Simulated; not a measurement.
C$_{3}$H$_{9}$O$_{2}$Si, charge +1, singlet, at a GFN2-xTB geometry (a state made from the parent by changing its charge); WB97X/STO-3G.

Input for the program:
Input:
```yaml
crystal:
  periodic: [false, false, false]
  atoms:
    - {symbol: C, position_ang: [-2.44274558, -1.08809767, 0.03961529]}
    - {symbol: O, position_ang: [-1.06054902, -0.77186697, -0.02059282]}
    - {symbol: Si, position_ang: [-0.01313020, 0.39409487, 0.04503691]}
    - {symbol: C, position_ang: [-0.26510611, 2.22953289, 0.26665799]}
    - {symbol: O, position_ang: [1.48864637, -0.00330412, -0.09535812]}
    - {symbol: C, position_ang: [2.39692074, -1.07912590, -0.27804020]}
    - {symbol: H, position_ang: [-3.01003715, -0.46201065, -0.64712299]}
    - {symbol: H, position_ang: [-2.54392873, -2.13406261, -0.24756349]}
    - {symbol: H, position_ang: [-2.80999092, -0.95053070, 1.05582965]}
    - {symbol: H, position_ang: [0.08715848, 2.78198290, -0.60481628]}
    - {symbol: H, position_ang: [-1.31341876, 2.48184224, 0.42192258]}
    - {symbol: H, position_ang: [0.30129935, 2.60198311, 1.12054823]}
    - {symbol: H, position_ang: [3.10954147, -1.05419355, 0.54588751]}
    - {symbol: H, position_ang: [2.92172128, -0.91769704, -1.21926212]}
    - {symbol: H, position_ang: [1.88228444, -2.03712884, -0.29773090]}
basis:
  gaussian:
    orbitals: STO-3G
hamiltonian:
  xc: {name: wB97X}
total_charge: 1
```

The log (banner, timings and long lists left out):

```
Functional definition: wB97X
580 factors; integrals over basis functions are off by at most 5.0e-5 eV
233 factors; integrals over basis functions are off by at most 1.8e-6 eV
mean field evaluation 1: about -15033.2324 eV, gradient 3.3e1 eV
mean field evaluation 2: about -15035.2533 eV, gradient 2.7e1 eV
mean field evaluation 4: about -15037.2158 eV, gradient 7.7e-1 eV
mean field evaluation 8: about -15037.1264 eV, gradient 4.1e-2 eV
mean field -15037.12639525 eV, -552.6042024951 hartree, gradient 8.1e-5 eV, S^2 0.000000; 0 other end points of the search recorded, 0 dependent functions left out
reference -15037.12636895 eV, -552.6042015286 hartree; 28, 28 occupied and 15, 15 virtual orbitals, 580 factors
Total energy: -15037.12636895 eV, -552.6042015286 hartree
```
